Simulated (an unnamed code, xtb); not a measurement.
One start relaxed at several levels (xtb for GFN2-xTB, else the unnamed code in def2-TZVP; the unnamed code runs restricted): H2O3Si3, drawn as O=[Si](O)[Si]1=[SiH]O1.

```xyz
8

Si     0.5882    -1.3530     0.7921
O      1.9309    -2.1305     1.0380
O     -0.8922    -1.9319     1.4920
Si     0.5813     0.4978    -0.4576
O      1.4344     1.7106    -1.4552
Si    -0.3256     1.9402    -1.2438
H     -1.7566    -1.4301     1.3328
H     -1.5604     2.6970    -1.4981
```
Charge 0, spin multiplicity 1.

Bonds are judged by distance (1.2 times the sum of covalent radii, 1.32 for bridging hydrogen, 1.5 where pieces are held stiffly; atoms across a flat four-ring of two O, N, S or halogen bridges, and doubly bridged s-block atoms, are not joined).

```
level     first stationary point  lowering from it (kcal/mol)                                             final structure  point group  O–Si bonds (Å)  Si–Si bonds (Å)  O–H bonds (Å)  lowest mode (cm⁻¹)  rough cost (core-s, shared machine)
--------  ----------------------  ---------------------------  ----------------------------------------------------------  -----------  --------------  ---------------  -------------  ------------------  -----------------------------------
GFN2-xTB                 minimum                          0.0           lost Si–O (bonds: 1 H–O, 1 H–Si, 3 O–Si, 2 Si–Si)           C1  1.512 to 1.634   2.298 to 2.303          0.951                  22                                    -
PBE                      minimum                          0.0  formed Si–Si, O–Si (bonds: 1 H–O, 1 H–Si, 5 O–Si, 3 Si–Si)           C1  1.659 to 1.782   2.331 to 2.503          0.972                 106                                  400
PBE0                     minimum                          0.0  formed Si–Si, O–Si (bonds: 1 H–O, 1 H–Si, 5 O–Si, 3 Si–Si)           C1  1.634 to 1.759   2.317 to 2.466          0.961                 110                                  700
```

The run left the plane of its flat start without a push: numerical noise or an electronic solution of lower symmetry broke it.
GFN2-xTB: Another start of this set ends 15.6 kcal/mol lower at this level (O=[SiH]O[Si]#[Si]O; C1).
